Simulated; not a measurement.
Reaction (formal exchange of groups at the Al–O bond): `B[O][Al]1[BH][SiH2]1` + CH₄ → `[CH3][Al]1[BH][SiH2]1` + `BO`

Program: an electronic-structure code. Geometries: PBE0-D4/def2-TZVP. ΔE: electronic, gas phase. CBS: MP2 limit from def2 TZ/QZ plus the TZ coupled-cluster correction, frozen cores. This one scheme is used for every species. One conformer a species, not always the lowest. Close contacts that the SMILES don't draw, and that count in the energies: H···Al 1.94 Å in `B[O][Al]1[BH][SiH2]1`; H···Al 1.92 Å in `[CH3][Al]1[BH][SiH2]1`.

| species | HF/def2-SVP energy (Eh) |
| --- | --- |
| `B[O][Al]1[BH][SiH2]1` | -657.72863 |
| CH₄ | -40.16918 |
| `[CH3][Al]1[BH][SiH2]1` | -596.59501 |
| `BO` | -101.24981 |

Work out ΔE.

ΔE = (-596.59501) + (-101.24981) − (-657.72863) − (-40.16918) = 0.05299 Eh = +1.44 eV. CCSD(T)/CBS gives +1.28 eV.

Largest T1 diagnostic among the species: 0.015.

Leaving LDA and LC-ωPBE aside and taking each functional with its dispersion term where it has one, the values, not all of them listed here, spread over 0.25 eV, from PBE-D4 to BHLYP-D4. From PBE to PBE0 (25 % exact exchange), in def2-TZVPP and without D4, ΔE moves by +0.05 eV.

Wall-clock times of runs on species here (5 to 10 atoms): CCSD(T)/def2-SVP single point (4 runs), 0.2 to 6 s each; PBE0-D4/def2-TZVP vibrational analysis (4 runs), 1.7 s to 4 min each. They ran on 2 threads of Arm Neoverse V1 (where recorded). Some hosts were shared, and the program was a development build.
